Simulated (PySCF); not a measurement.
B(CF3)(Cl)(F) (CBClF₄), SMILES FC(F)(B(Cl)F)F. Atoms are numbered in the order given.

```xyz
7

B      0.0984     0.0392     0.7352
C      0.2344    -0.3681    -0.8238
F     -0.6352     0.2609    -1.6202
F      0.0432    -1.6919    -0.9705
F      1.4747    -0.0816    -1.2616
Cl    -1.0578     1.2109     1.2741
F      0.9045    -0.5511     1.5864
```

Geometry: ωB97X-D3(BJ)/def2-SVP. This is a generated structure with no PubChem entry under its InChIKey; it may be hypothetical.

Calculation: ωB97X/def2-TZVP run with PySCF.

ESP charges are fitted to the potential on shells at 1.4 to 2.0 van der Waals radii. Atomic charges (e):

| atom | IAO | ESP fit | meta-Löwdin | Löwdin |
|---|---|---|---|---|
| B1 | 0.47 | 0.30 | 0.41 | -1.02 |
| C2 | 0.68 | 0.41 | 0.68 | -0.64 |
| F3 | -0.28 | -0.19 | -0.27 | 0.22 |
| F4 | -0.28 | -0.15 | -0.27 | 0.21 |
| F5 | -0.28 | -0.15 | -0.27 | 0.21 |
| Cl6 | -0.03 | -0.05 | -0.03 | 0.65 |
| F7 | -0.28 | -0.16 | -0.25 | 0.38 |

Problem. Give the Mayer and Wiberg (Löwdin basis) orders of the bonds. (The exact figures need the calculation; the answer reports its results.)

Solution. 
| bond | Mayer | Wiberg |
|---|---|---|
| B1–C2 | 0.96 | 1.03 |
| C2–F3 | 1.12 | 1.77 |
| C2–F4 | 1.09 | 1.74 |
| C2–F5 | 1.09 | 1.74 |
| B1–Cl6 | 1.38 | 2.23 |
| B1–F7 | 1.29 | 2.15 |
